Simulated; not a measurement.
Task: All-electron atom: Fm3+ in [Rn] 5f11. All-electron calculation, non-relativistic Kohn-Sham, exchange-only PBE, spin-polarised, spherical densities, point nucleus; open shells are filled with parallel spins first (spin-orbit coupling, left out, can overturn this in heavy ions); relativity is left out, which matters for an element this heavy. Program: a radial shooting solver on a logarithmic mesh with Libxc functionals. Some entries of the table are withheld. Estimate them.

orbital,occ.,eigenvalue (eV),<r> (bohr)
1s down,1,-119481.1,0.01511
1s up,1,-119481.1,0.01511
2s up,1,-21095.31,0.06305
2s down,1,-21095.26,0.06305
2p up,3,-20469.35,0.05311
2p down,3,-20469.32,0.05311
3s up,1,-5478.524,0.1560
3s down,1,-5477.878,0.1560
3p up,3,-5166.476,0.1476
3p down,3,-5165.881,0.1476
3d up,5,-4583.321,0.1274
3d down,5,-4582.881,0.1274
4s up,1,-1457.693,0.3279
4s down,1,-1457.443,0.3279
4p up,3,-1309.284,0.3259
4p down,3,-1309.017,0.3259
4d up,5,-1031.382,0.3191
4d down,5,-1031.063,0.3191
4f up,7,-642.8086,0.3004
4f down,7,-642.3077,0.3003
5s up,1,-338.8830,0.6617
5s down,1,-336.8168,0.6611
5p up,3,-278.2882,0.6846
5p down,3,-276.1634,0.6840
5d up,5,-170.5669,0.7453
5d down,5,-168.3451,0.7449
6s up,1,-65.4348,1.481
6s down,1,-64.1950,1.492
6p up,3,(1),1.651
6p down,3,(2),1.668
5f up,7,-42.8251,0.9859
5f down,4,-40.7093,0.9945
6d up,0,(3),2.278
6d down,0,(4),2.311
7s up,0,-20.5510,3.388
7s down,0,-20.3976,3.411

Result: 
(1) 6p up eigenvalue (eV): -48.3248
(2) 6p down eigenvalue (eV): -47.3573
(3) 6d up eigenvalue (eV): -24.0113
(4) 6d down eigenvalue (eV): -23.5998

The calculation behind this took 0.29 s of wall time on one thread (processor not recorded).
